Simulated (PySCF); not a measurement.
## Excitation energy of Rn²⁺ by level of theory

Rn²⁺ [Xe] 4f14 5d10 6s2 6p4 (3P) → Rn²⁺ [Xe] 4f14 5d10 6s2 6p3 6d1 (5D), as a difference of total energies. All numbers are calculated (PySCF 2.14, scalar relativity by spin-free X2C-1e, in aug-cc-pVTZ-DK3). Correlated levels: valence: [Xe] 4f14 5d10 frozen. The calculations carry no spin-orbit coupling.

| method | excitation energy (cm⁻¹) |
| --- | --- |
| UHF | 99371 |
| MP2 (valence) | 102520 |
| SCS-MP2 (valence) | 103780 |
| CCSD (valence) | 103070 |
| CCSD(T) (valence) | 103160 |

Spin-orbit coupling is strong in these open shells (close to jj coupling). The scalar numbers leave it out and a first-order estimate fails, so it can dominate the gap to the real levels.

The promoted electron is Rydberg-like, and one or two diffuse shells describe it only roughly, which tends to raise the upper state.
